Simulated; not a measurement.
Born–Oppenheimer molecular dynamics of ClH$_{5}$Sn (7 atoms, charge 0, multiplicity 1). It starts at the highest image of a converged band. Of that band: A vibrational analysis at the climbing image gives 2 clearly imaginary modes (938i, 129i cm⁻¹): a point of higher order, so a lower path passes nearby.

The calculation used an electronic-structure code, RKS PBE-D4/def2-TZVP.

* ensemble: NVE (velocity Verlet)
* time step: 0.5 fs
* steps asked: 200
* starting velocities drawn for: 300 K
* seed: 11250

Frames 5 fs apart, positions in Å, forces in eV/Å.

Velocities at 5 fs (Å/ps):

```
Sn 0.07 0.03 0.05
Cl 0.08 -0.56 0.95
H -1.10 0.77 -4.17
H -18.35 -4.53 -11.41
H 3.69 -8.37 -11.86
H 0.14 5.59 -5.64
H 4.38 22.31 -6.74
```

```xyz
7
Properties=species:S:1:pos:R:3:forces:R:3 time_fs=5 energy_less_start_eV=0.121 T=113
Sn -0.239 0.000 -0.179 1.13 0.25 0.62
Cl -0.045 -0.003 2.695 0.07 0.10 -0.07
H 1.478 -0.003 0.032 -0.23 0.08 0.00
H -0.825 1.343 -0.956 -0.19 0.80 -0.35
H -0.694 -1.376 -0.947 -0.40 -1.09 -0.43
H -1.839 0.018 0.893 -0.38 0.12 -0.11
H -1.320 0.133 1.655 0.00 -0.26 0.34
7
Properties=species:S:1:pos:R:3:forces:R:3 time_fs=10 energy_less_start_eV=0.107 T=135
Sn -0.237 0.000 -0.179 -0.46 -0.22 -0.92
Cl -0.044 -0.005 2.699 -0.12 0.16 -0.20
H 1.453 0.012 0.014 0.10 0.11 0.07
H -0.919 1.378 -1.035 0.38 -0.26 0.22
H -0.705 -1.490 -1.025 0.10 0.47 0.44
H -1.869 0.063 0.865 0.10 0.17 0.20
H -1.303 0.206 1.659 -0.10 -0.42 0.20
7
Properties=species:S:1:pos:R:3:forces:R:3 time_fs=15 energy_less_start_eV=0.115 T=123
Sn -0.237 0.000 -0.180 -0.96 -0.19 -1.06
Cl -0.044 -0.007 2.702 -0.16 0.09 -0.13
H 1.447 0.053 0.011 0.18 0.10 0.09
H -0.934 1.374 -1.075 0.47 -0.42 0.29
H -0.701 -1.526 -1.017 0.18 0.69 0.56
H -1.884 0.143 0.877 0.30 0.00 0.18
H -1.304 0.185 1.712 -0.01 -0.25 0.07
7
Properties=species:S:1:pos:R:3:forces:R:3 time_fs=20 energy_less_start_eV=0.055 T=215
Sn -0.238 0.000 -0.183 0.27 0.48 0.39
Cl -0.046 -0.008 2.704 -0.03 -0.08 0.22
H 1.471 0.117 0.030 -0.23 0.02 0.06
H -0.851 1.293 -1.062 -0.06 0.55 -0.37
H -0.665 -1.435 -0.895 -0.25 -0.84 -0.21
H -1.835 0.222 0.926 0.07 -0.19 -0.16
H -1.305 0.106 1.784 0.23 0.05 0.07
7
Properties=species:S:1:pos:R:3:forces:R:3 time_fs=25 energy_less_start_eV=-0.026 T=340
Sn -0.239 0.000 -0.185 -0.32 0.48 -0.07
Cl -0.047 -0.009 2.708 0.08 -0.20 0.81
H 1.451 0.185 0.064 -0.14 -0.06 0.10
H -0.768 1.315 -1.122 -0.03 0.25 -0.37
H -0.674 -1.501 -0.803 -0.06 -0.45 -0.15
H -1.764 0.260 0.937 0.06 -0.21 -0.53
H -1.250 0.036 1.875 0.42 0.19 0.22
7
Properties=species:S:1:pos:R:3:forces:R:3 time_fs=30 energy_less_start_eV=-0.075 T=416
Sn -0.241 0.002 -0.189 -1.29 0.02 -1.87
Cl -0.047 -0.012 2.718 1.39 -0.22 2.14
H 1.403 0.240 0.123 0.19 -0.09 0.18
H -0.689 1.383 -1.262 0.27 -0.76 0.14
H -0.693 -1.661 -0.747 0.45 0.93 0.13
H -1.680 0.252 0.830 -0.07 0.00 -0.38
H -1.124 0.007 2.007 -0.94 0.12 -0.35
7
Properties=species:S:1:pos:R:3:forces:R:3 time_fs=35 energy_less_start_eV=-0.230 T=657
Sn -0.245 0.003 -0.195 0.50 0.10 -2.29
Cl -0.040 -0.016 2.741 0.15 -0.16 1.34
H 1.387 0.275 0.222 -0.06 -0.10 0.10
H -0.555 1.295 -1.380 0.13 -0.58 0.04
H -0.618 -1.638 -0.671 0.33 0.33 -0.14
H -1.640 0.247 0.660 -1.09 0.32 0.76
H -1.175 0.010 2.079 0.03 0.08 0.19
7
Properties=species:S:1:pos:R:3:forces:R:3 time_fs=40 energy_less_start_eV=-0.382 T=891
Sn -0.248 0.005 -0.206 0.02 0.93 -0.33
Cl -0.030 -0.021 2.774 -0.94 -0.12 0.73
H 1.360 0.288 0.345 -0.25 0.00 0.00
H -0.393 1.083 -1.500 -0.12 0.22 -0.54
H -0.469 -1.563 -0.630 -0.03 -1.16 -0.38
H -1.791 0.305 0.622 0.37 0.09 0.02
H -1.241 0.031 2.175 0.94 0.04 0.50
7
Properties=species:S:1:pos:R:3:forces:R:3 time_fs=45 energy_less_start_eV=-0.448 T=994
Sn -0.252 0.008 -0.218 -0.83 -0.17 -0.99
Cl -0.025 -0.027 2.813 1.46 -0.27 1.72
H 1.282 0.302 0.468 -0.03 0.16 -0.07
H -0.253 0.896 -1.719 -0.14 -0.05 0.15
H -0.319 -1.685 -0.658 -0.05 0.32 0.19
H -1.877 0.387 0.597 1.16 -0.15 -0.51
H -1.178 0.066 2.353 -1.57 0.16 -0.50
7
Properties=species:S:1:pos:R:3:forces:R:3 time_fs=50 energy_less_start_eV=-0.482 T=1047
Sn -0.256 0.011 -0.232 0.73 -1.02 -2.36
Cl -0.014 -0.035 2.862 -1.54 0.02 0.62
H 1.195 0.354 0.573 0.12 0.25 -0.20
H -0.148 0.705 -1.904 -0.18 -0.16 0.86
H -0.185 -1.758 -0.649 -0.21 0.93 0.45
H -1.729 0.444 0.475 -0.30 0.13 0.14
H -1.300 0.123 2.482 1.38 -0.15 0.50
7
Properties=species:S:1:pos:R:3:forces:R:3 time_fs=55 energy_less_start_eV=-0.577 T=1193
Sn -0.260 0.013 -0.250 1.70 -0.33 -1.56
Cl -0.011 -0.043 2.916 0.98 -0.34 1.06
H 1.132 0.463 0.629 0.05 0.24 -0.35
H -0.084 0.488 -1.913 -0.14 0.30 0.15
H -0.098 -1.649 -0.541 -0.23 -0.47 0.30
H -1.657 0.538 0.388 -1.19 0.39 0.52
H -1.227 0.161 2.689 -1.16 0.21 -0.12
7
Properties=species:S:1:pos:R:3:forces:R:3 time_fs=60 energy_less_start_eV=-0.658 T=1319
Sn -0.260 0.013 -0.272 -0.36 0.85 0.52
Cl -0.004 -0.052 2.977 -0.97 0.06 0.57
H 1.080 0.629 0.606 -0.03 0.16 -0.29
H -0.053 0.338 -1.898 -0.10 0.49 -0.79
H -0.065 -1.637 -0.355 -0.22 -0.87 0.33
H -1.799 0.696 0.393 0.84 -0.51 -0.43
H -1.293 0.227 2.900 0.84 -0.18 0.10
```

Of the whole run (100 fs, mean temperature of the second half 1473 K): The conserved energy stayed within 0.13 meV per atom of its start (net change -0.01 meV per atom), so the integration is sound. The kinetic energy rose, since the run started high on the potential surface and went downhill. It ends in pieces (ClH + H4Sn), so much of that is their flight and rotation, not heat. A run of 0.1 ps of so small a system gives no equilibrium averages. The orbitals stay closed-shell, which can raise the energy where a bond breaks towards radicals; this wasn't checked here.

Time of the run: 2.8 min on 4 threads of Arm Neoverse V1 (shared host), peak memory 0.19 GiB.
